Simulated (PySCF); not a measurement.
# Removing the step error of a finite difference

System: C₄H₆AlBr (SMILES C=[CH][Al]([Br])[CH]=C), singlet, at a GFN2-xTB geometry (such geometries of metal compounds can be far from the true shape), atoms displaced at random by about 0.08 Å a coordinate. Level: HF/STO-3G, gradient (PySCF). Sums are taken with unrounded values, so a last digit can differ.

Central differences of the energy along z of atom 1 gave a gradient component of -0.037192 Eh/bohr at step 0.05 and -0.036997 Eh/bohr at step 0.2 (atomic units).

**Question.** Extrapolate to zero step.

**Answer.** The leading error of a symmetric difference goes as h², so A(h) = A0 + c h². Then c = (-0.036997 - (-0.037192))/(0.2² - 0.05²) = 0.00521 (atomic units) and A0 = -0.037192 - c × 0.05² = -0.037205 Eh/bohr. The analytic value from the same program and level is -0.037205 Eh/bohr: the smaller step missed it by 0.000013, the extrapolation by 0.000000.
